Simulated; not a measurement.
Reactions of CH₃ClMgO (`C[O][Mg][Cl]`).

Gas-phase electronic energies from the program, PBE0-D4/def2-TZVP geometries. CBS: MP2 limit from def2 TZ/QZ plus the TZ coupled-cluster correction, frozen cores. This one scheme is used for every species. Functionals use def2-TZVPP. B3LYP here is the variant with VWN-RPA as its local correlation; programs differ in this. Triplets are unrestricted, without spin–orbit coupling. For Br, Mg outer-core shells are correlated without core-valence functions, which leaves a few kJ/mol of doubt a bond. Scalar relativity is left out up to krypton. One conformer a species, not always the lowest.

| reaction | CCSD(T)/CBS(def2) (kJ/mol) |
| --- | --- |
| `C[O][Mg][Cl]` → `[CH2]` (triplet) + `[OH][Mg][Cl]` | 376 |
| `C[O][Mg][Cl]` + NH₃ → `[NH2][Mg][Cl]` + CH₃OH | ? |
| `C[O][Mg][Cl]` + `C=C[SiH](F)Br` → `[Cl][Mg][Br]` + `C=C[SiH](F)OC` | -97 |
| `C[O][Mg][Cl]` + `BrB1CCO1` → `C[O][Mg][Br]` + `ClB1CCO1` | -16 |

Q: Fill in the missing values. (Best estimate.)

A: The calculation gave: `C[O][Mg][Cl]` + NH₃ → `[NH2][Mg][Cl]` + CH₃OH: +62.3 kJ/mol.

Largest T1 diagnostic: 0.013, for `ClB1CCO1`.

Wall times of runs on species here: PBE0-D4/def2-TZVP vibrational analysis (10 runs), 1.9 s to 3.5 min each. They ran on 2 to 4 threads of various AMD EPYC, Arm Neoverse and Intel Xeon processors (where recorded), plus one NVIDIA H100 GPU for one of the runs. Some shared hosts and GPUs; development build.
